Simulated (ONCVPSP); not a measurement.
# How hard is this arsenic (As) ONCV potential?

| Property | Result |
| --- | --- |
| Element | As (Z = 33) |
| Generator | ONCVPSP 4.0.1 |
| Type | optimised norm-conserving Vanderbilt (ONCV) |
| Functional | PBE |
| Relativity | fully relativistic |
| Frozen core | [Ne] |
| Valence charge | 23 |
| Reference configuration | 3s2 3p6 3d10 4s2 (charge +3) |
| Partial waves | 3s+4s: rc 1.00 bohr, ncon 3, nbas 6, qcut 13.4 1/bohr, 2 projectors; 3p: rc 0.85 bohr, ncon 4, nbas 9, qcut 16.4 1/bohr, 3 projectors, debl 1.5 Ha; 3d: rc 1.10 bohr, ncon 4, nbas 8, qcut 16.7 1/bohr, 2 projectors, debl 2.7 Ha; f scattering state at 0.11 Ha: rc 0.95 bohr, ncon 4, nbas 8, qcut 10.9 1/bohr, 2 projectors, debl 3.3 Ha |
| Local potential | polynomial inside 0.65 bohr (lpopt 5, dvloc0 6 Ha) |
| Core correction | Teter function, fcfact 5.75, rcfact 1.55 |

Open shells are filled in proportion to 2j + 1.

In the p channel the program set the typed energies aside and used -6.115, 0.250, 1.750 Ha (j = l + 1/2; the other j can differ). In the d channel the program set the typed energies aside and used -2.742, 0.250 Ha (j = l + 1/2; the other j can differ).

Problem. For each optimised wave give the share of its norm inside rc, the residual kinetic energy above qcut (Ha) and the cutoffs (Ha) for errors of 10, 1, 0.1 and 0.01 mHa per electron.

Solution.

| wave | norm inside rc | residual KE | 10 mHa | 1 mHa | 0.1 mHa | 0.01 mHa |
| --- | --- | --- | --- | --- | --- | --- |
| 3s | 0.949 | 1.5e-06 | 48.0 | 62.6 | 73.7 | 82.5 |
| 4s | 0.079 | 7.3e-07 | 38.9 | 57.5 | 70.4 | 80.1 |
| 3p j=3/2 | 0.835 | 1.7e-07 | 51.1 | 63.0 | 72.8 | 100.6 |
| p projector 2 j=3/2 | 0.010 | 5.4e-08 | 32.4 | 46.8 | 59.2 | 70.4 |
| p projector 3 j=3/2 | 0.010 | 8.2e-08 | 33.8 | 48.1 | 60.3 | 72.0 |
| 3p j=1/2 | 0.846 | 1.1e-07 | 53.7 | 67.1 | 77.2 | 86.1 |
| p projector 2 j=1/2 | 0.010 | 4.9e-08 | 33.5 | 48.9 | 61.9 | 72.8 |
| p projector 3 j=1/2 | 0.010 | 7.3e-08 | 35.0 | 50.2 | 63.0 | 74.0 |
| 3d j=5/2 | 0.893 | 6.0e-08 | 86.0 | 100.5 | 112.7 | 122.7 |
| d projector 2 j=5/2 | 0.025 | 3.9e-08 | 68.0 | 88.5 | 104.7 | 117.5 |
| 3d j=3/2 | 0.895 | 6.1e-08 | 86.2 | 100.6 | 112.8 | 122.7 |
| d projector 2 j=3/2 | 0.025 | 4.1e-08 | 68.2 | 88.7 | 104.9 | 117.6 |
| f projector 1 j=7/2 | 0.004 | 1.9e-05 | 10.2 | 27.3 | 46.6 | 67.3 |
| f projector 2 j=7/2 | 0.027 | 4.0e-04 | 32.6 | 52.7 | 69.6 | 167.1 |
| f projector 1 j=5/2 | 0.004 | 1.9e-05 | 10.3 | 27.4 | 46.7 | 67.6 |
| f projector 2 j=5/2 | 0.027 | 4.0e-04 | 32.7 | 52.8 | 69.7 | 167.5 |

The occupied waves need 101 Ha and 113 Ha for 1 and 0.1 mHa. Rows with under 1 % of the norm inside rc give no meaningful cutoff.

Time and hardware: the ONCVPSP run behind this took 15 s (wall time) on one thread (processor not recorded).
